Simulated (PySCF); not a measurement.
HIn, charge +1, quartet, at the geometry of the source list (a state made from the parent by changing its charge; the spin is typed, not shown lowest) (core potentials on In).

The PySCF input:
```python
from pyscf import gto, scf, dft

mol = gto.Mole()
mol.atom = '''
    In    0.54800000    0.16620000   -0.80130000
    H    -0.54800000   -0.16620000    0.80130000
'''
mol.basis = 'def2-tzvp'
mol.ecp = {'In': 'def2-tzvp'}
mol.charge = 1
mol.spin = 3
mol.verbose = 3
mol.build()

mf = dft.ROKS(mol)
mf.xc = 'pbe'
mf.kernel()
mf.analyze()
```

Task: Estimate the number of basis functions that PBE/def2-TZVP in PySCF returns for this input.

Result: 56

Task: What is the computed nuclear repulsion energy (PBE/def2-TZVP)?

Result: 5.6416 Eh

Task: Predict the total energy from PBE/def2-TZVP.

Result: -190.189624 Ha

These values belong to the state on which the SCF converged, which isn't shown to be the lowest.
